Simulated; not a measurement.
`CC1BN1` + `OC[SeH]` → `COC[SeH]` + `B1CN1`  (substitution at a C–C bond)

Calculated with an electronic-structure code (gas phase, PBE0-D4/def2-TZVP geometries, no zero-point term in ΔE). CCSD(T)/CBS adds triple-zeta CCSD(T) − MP2 to the extrapolated MP2 energy (def2 sets, frozen cores). This one scheme is used for every species. For Se outer-core shells are correlated without core-valence functions, which leaves a few kJ/mol of doubt a bond. Scalar relativity is left out up to krypton. One conformer a species, not always the lowest.

| species | CCSD(T)/CBS(def2) energy (Eh) |
| --- | --- |
| `CC1BN1` | -159.18282 |
| `OC[SeH]` | -2516.31855 |
| `COC[SeH]` | -2555.56504 |
| `B1CN1` | -119.91915 |

Problem. Work out ΔE.

Solution. ΔE = (-2555.56504) + (-119.91915) − (-159.18282) − (-2516.31855) = 0.01718 Eh = +0.47 eV.

Largest T1 diagnostic among the species: 0.013.

In def2-TZVPP, CCSD(T) changes the Hartree–Fock value by +0.03 eV (the triples alone add −0.00 eV) and MP2 changes it by +0.07 eV.

Wall-clock times of runs on species here: PBE0-D4/def2-TZVP vibrational analysis (3 runs), 29 s to 2.2 min each. They ran on 2 threads of various Arm Neoverse and Intel Xeon processors. Shared hosts; development build.
